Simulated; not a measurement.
Task: The nobelium ion No2+, [Rn] 5f14. Method: non-relativistic Kohn-Sham, exchange-only PBE, spin-polarised, spherical densities, point nucleus; computed with a radial shooting solver on a logarithmic mesh with Libxc functionals. Every spin shell is full or empty, so the densities are truly spherical. Functionals are evaluated on that one density, not self-consistently. Rank these orbital-free kinetic functionals by their error against the exact value of the orbitals, and give that value: Thomas-Fermi, von Weizsacker, TF + vW, TF + vW/9, TF + vW/5, LC94, Perdew 92, Pearson, PG1, DePristo-Kress, Ernzerhof.

Result: Exact: 32787.4 hartree. From best to worst, with 100 (|E| - |E exact|)/|E exact| (equal figures are ties): LC94 +0.04, DePristo-Kress -0.19, Ernzerhof -0.45, Perdew 92 -0.63, TF + vW/9 -0.63, Pearson -0.76, TF + vW/5 +2.27, Thomas-Fermi -4.26, PG1 +11.30, TF + vW +28.35, von Weizsacker -67.39.

Cost: the calculation behind this took 0.27 s of wall time on one thread (processor not recorded).
